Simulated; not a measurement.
Results of a calculation; reference values are marked as such.
Correlation energies from several functionals, in hartree. Species: Nd45+ [Ne] 3s2 3p3; F2+ [He] 2s2 2p3; Hg2+ [Xe] 4f14 5d10; Rf2+ [Rn] 5f14 7s2; Cn [Rn] 5f14 6d10 7s2. Level of theory: non-relativistic Kohn-Sham, PBE, spin-polarised, spherical densities, point nucleus (a radial shooting solver on a logarithmic mesh with Libxc functionals). Every spin shell is full or empty, so the densities are truly spherical. Functionals are evaluated on that one density, not self-consistently.

functional     Nd45+       F2+     Hg2+     Rf2+       Cn
PW92         -1.8405  -0.48652  -8.2430  -11.119  -12.205
VWN5         -1.8467  -0.48934  -8.2768  -11.163  -12.251
PZ           -1.8352  -0.47839  -8.2494  -11.135  -12.223
Wigner      -0.75689  -0.27791  -4.2436  -5.5505  -6.0869
PBEsol      -0.78735  -0.23476  -5.4313  -7.4487  -8.2425
LYP         -0.76248  -0.21837  -4.2864  -5.7077  -6.2578
TPSS        -0.66334  -0.19976  -4.8553  -6.6905  -7.4158
revTPSS     -0.67109  -0.20707  -4.8938  -6.7379  -7.4677
SCAN        -0.68147  -0.19598  -4.8763  -6.7678  -7.4755
r2SCAN      -0.68812  -0.19733  -4.8896  -6.7707  -7.4756
Tao-Mo      -0.61403  -0.16787  -4.7501  -6.5757  -7.2921

Run times: 5 timed runs behind this took 0.1 to 0.4 s of wall time each (median 0.29 s), on one thread (processor not recorded).
